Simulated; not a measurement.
Results of a calculation; reference values are marked as such.
All-electron atom: V in [Ar] 3d3 4s2. Level of theory: scalar-relativistic Kohn-Sham, BP86, spin-unpolarised, spherical densities, finite nucleus; Fermi nuclear charge, rms radius 3.6002 fm (a radial shooting solver on a logarithmic mesh with Libxc functionals).

Unscreened Slater integrals over Kohn-Sham orbitals (eV). Empty in this configuration: 4p.

integral,value
"F0(4s,4s)",7.3837
"F0(4s,3d)",9.2265
"G2(4s,3d)",1.4485
"F0(4s,3p)",9.5867
"G1(4s,3p)",0.53411
"F0(4s,3s)",9.6352
"G0(4s,3s)",0.37195
"F0(4s,4p)",6.1267
"G1(4s,4p)",3.7294
"F0(3d,3d)",17.757
"F2(3d,3d)",7.9078
"F4(3d,3d)",4.8649
"F0(3d,3p)",20.441
"F2(3d,3p)",9.3602
"G1(3d,3p)",11.626
"G3(3d,3p)",6.9535
"F0(3d,3s)",20.998
"G2(3d,3s)",8.7146
"F0(3d,4p)",6.9945
"F2(3d,4p)",1.4951
"G1(3d,4p)",0.80714
"G3(3d,4p)",0.59406
"F0(3p,3p)",24.210
"F2(3p,3p)",12.114
"F0(3p,3s)",24.992
"G1(3p,3s)",16.576
"F0(3p,4p)",7.1584
"F2(3p,4p)",0.99646
"G0(3p,4p)",0.22412
"G2(3p,4p)",0.25273
"F0(3s,3s)",25.858
"F0(3s,4p)",7.1816
"G1(3s,4p)",0.26465
"F0(4p,4p)",5.3622
"F2(4p,4p)",2.7390

Derived for the open shells (J is the average intra-shell exchange parameter used in DFT+U). 3d: Racah B = F2/49 - 5 F4/441 = 0.1062 eV, C = 35 F4/441 = 0.3861 eV, C/B = 3.63, F4/F2 = 0.615, J = (F2 + F4)/14 = 0.9123 eV.

The calculation behind this took 0.11 s of wall time on one thread (processor not recorded).
